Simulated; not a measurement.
Calculated with an electronic-structure code (gas phase, PBE0-D4/def2-TZVP geometries, no zero-point term in ΔE). CCSD(T)/CBS is the MP2 limit (def2-TZVPP, def2-QZVPP) plus CCSD(T) − MP2 in def2-TZVPP, frozen cores. This one scheme is used for every species. DFT in def2-TZVPP. Each species was taken in one conformer, which may not be the lowest.

Reaction (ligand exchange at the Si–C bond): `C[SiH]1CS1` + NH₃ → `N[SiH]1CS1` + CH₄

`C[SiH]1CS1`:

Cartesian coordinates in Å:
```
C -1.438 0.645 0.141
Si 0.267 0.065 0.585
C 1.286 -0.884 -0.616
S 1.935 0.853 -0.398
H -1.682 1.568 0.673
H -1.503 0.838 -0.931
H -2.183 -0.109 0.412
H 0.425 -0.262 2.022
H 1.982 -1.642 -0.271
H 0.911 -1.071 -1.618
```

NH₃:

Z-matrix (Å, degrees):
```
N
H 1 1.013
H 1 1.013 2 107.1
H 1 1.013 2 107.1 3 -114.5
```

`N[SiH]1CS1`:

```xyz
9

N    -1.026    0.519   -1.200
Si    0.225   -0.323   -0.417
C     0.742    0.092    1.287
S    -0.073   -1.604    1.206
H    -1.176    0.389   -2.187
H    -1.874    0.771   -0.719
H     1.232   -0.690   -1.433
H     0.166    0.803    1.873
H     1.784    0.043    1.590
```

CH₄:

Z-matrix (Å, degrees):
```
C
H 1 1.090
H 1 1.090 2 109.5
H 1 1.090 2 109.5 3 -120.0
H 1 1.090 2 109.5 3 120.0
```

```csv
level,ΔE (kcal/mol)
r2SCANh-D4,-14.5
BHLYP-D4,-15.6
```

(1) What does CCSD(T)/CBS give? (Estimate.)

Largest T1 diagnostic among the species: 0.011.

## Answers

(1) The program gave: -14.0 kcal/mol. The listed levels differ from it by -0.5, -1.6 kcal/mol.

Leaving LDA and LC-ωPBE aside and taking each functional with its dispersion term where it has one, the values, not all of them listed here, spread over 2.7 kcal/mol, from BHLYP-D4 to revPBE-D4. From BLYP to BHLYP (50 % exact exchange), in def2-TZVPP and without D4, ΔE moves by −1.0 kcal/mol.

CCSD(T)/CBS has its own doubt, a few kJ/mol and more with outer-core shells, so smaller differences from it don't rank the levels.

Wall times of runs on species here (4 to 10 atoms): revPBE-D4/def2-TZVPP single point (4 runs), 0.25 to 3.2 s each; PBE-D4/def2-TZVPP single point (4 runs), 0.3 to 4 s each; LC-wPBE/def2-TZVPP single point (3 runs), 0.75 to 4.5 s each; CCSD(T)/def2-QZVPP single point (2 runs), 4.8 to 10 s each; MP2/def2-QZVPP single point (2 runs), 26 to 31 s each; PBE0-D4/def2-TZVP vibrational analysis (4 runs), 1.7 s to 3.3 min each. They ran on 2 threads of AMD EPYC 7R13 or Arm Neoverse V1 (where recorded). Some hosts were shared, and the program was a development build.
